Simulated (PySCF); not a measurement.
Isomers of C7H4N2.

All values: CAM-B3LYP/def2-SVPD (PySCF) at GFN2-xTB geometries, gas phase, one conformer each. Core orbitals are frozen in the response; Δα² is half the sum of the squared differences of the principal polarisabilities.

Question: Rank by HOMO energy, lowest first.
A. `[N:1]#[C:2][CH2:3]/[CH:4]=[C:5]1[CH:6]=[C:7]/1[C:8]#[N:9]` with C2–C3–C4–C5 111°
B. `[nH]1ccc(C#CC#N)c1`
C. `N#CC1=CC=C(C#N)C1`
D. `CC#C/C(C#N)=C\C#N`

Answer: D (-9.12 eV), C (-8.84 eV), A (-8.47 eV), B (-8.03 eV).

Question: Rank by polarisability anisotropy Δα, lowest first.
A. `[CH:1]#[C:2][C:3]#[C:4][C@@H:5]([C:6]#[N:7])[N:8]=[CH2:9]` with C4–C5–N8–C9 -107°
B. `[N:1]#[C:2][CH2:3]/[CH:4]=[C:5]1[CH:6]=[C:7]/1[C:8]#[N:9]` with C2–C3–C4–C5 111°
C. `[N:1]#[C:2][CH2:3]/[CH:4]=[C:5]1[CH:6]=[C:7]\1[C:8]#[N:9]` with C2–C3–C4–C5 106°
D. `N#CC#Cc1cc[nH]c1`
E. `N#CC1=CC=C(C1)C#N`
F. `CC#C/C(C#N)=C/C#N`

Answer: B (7.37 Å³), C (9.80 Å³), A (11.16 Å³), E (11.88 Å³), F (13.81 Å³), D (16.94 Å³).

Question: Rank by dipole moment, highest first.
A. `[N:1]#[C:2][CH2:3]/[CH:4]=[C:5]1[CH:6]=[C:7]\1[C:8]#[N:9]` with C2–C3–C4–C5 106°
B. `[CH:1]#[C:2][C:3]#[C:4][C@@H:5]([C:6]#[N:7])[N:8]=[CH2:9]` with C4–C5–N8–C9 -107°
C. `[N:1]#[C:2][CH2:3]/[CH:4]=[C:5]1[CH:6]=[C:7]/1[C:8]#[N:9]` with C2–C3–C4–C5 111°
D. `CC#C/C(C#N)=C\C#N`
E. `N#CC#Cc1cc[nH]c1`
F. `CC#C/C(C#N)=C/C#N`

Answer: E (8.14 D), F (7.33 D), C (5.53 D), A (4.73 D), D (2.30 D), B (2.14 D).

All values together:

```json
{"SMILES": "CC#C/C(C#N)=C\\C#N", "μ (D)": "2.30", "HOMO (eV)": "-9.12", "LUMO (eV)": "-2.18", "α (Å³)": "14.34", "Δα (Å³)": "9.61"}
{"SMILES": "C#CC#C[C@@H](C#N)N=C", "μ (D)": "2.14", "HOMO (eV)": "-9.09", "LUMO (eV)": "-0.40", "α (Å³)": "14.16", "Δα (Å³)": "11.16"}
{"SMILES": "N#CC/C=C1C=C\\1C#N", "μ (D)": "4.73", "HOMO (eV)": "-8.47", "LUMO (eV)": "-1.70", "α (Å³)": "13.58", "Δα (Å³)": "9.80"}
{"SMILES": "N#CC/C=C1C=C/1C#N", "μ (D)": "5.53", "HOMO (eV)": "-8.47", "LUMO (eV)": "-1.71", "α (Å³)": "13.32", "Δα (Å³)": "7.37"}
{"SMILES": "N#CC1=CC=C(C#N)C1", "μ (D)": "2.42", "HOMO (eV)": "-8.84", "LUMO (eV)": "-1.98", "α (Å³)": "13.71", "Δα (Å³)": "11.88"}
{"SMILES": "CC#C/C(C#N)=C/C#N", "μ (D)": "7.33", "HOMO (eV)": "-9.11", "LUMO (eV)": "-2.16", "α (Å³)": "14.76", "Δα (Å³)": "13.81"}
{"SMILES": "N#CC#Cc1cc[nH]c1", "μ (D)": "8.14", "HOMO (eV)": "-8.03", "LUMO (eV)": "-0.31", "α (Å³)": "14.97", "Δα (Å³)": "16.94"}
```

Conformers: `[CH:1]#[C:2][C:3]#[C:4][C@@H:5]([C:6]#[N:7])[N:8]=[CH2:9]` with C4–C5–N8–C9 -107°; `[N:1]#[C:2][CH2:3]/[CH:4]=[C:5]1[CH:6]=[C:7]\1[C:8]#[N:9]` with C2–C3–C4–C5 106°; `[N:1]#[C:2][CH2:3]/[CH:4]=[C:5]1[CH:6]=[C:7]/1[C:8]#[N:9]` with C2–C3–C4–C5 111°.

Timing: 7 timed runs behind this (TDDFT CAM-B3LYP/def2-SVPD; inputs of 13 atoms) needed 36 to 83 s of wall time each (median 42 s), on one thread of Arm Neoverse N1 or Arm Neoverse V2. The hosts were shared with other jobs.
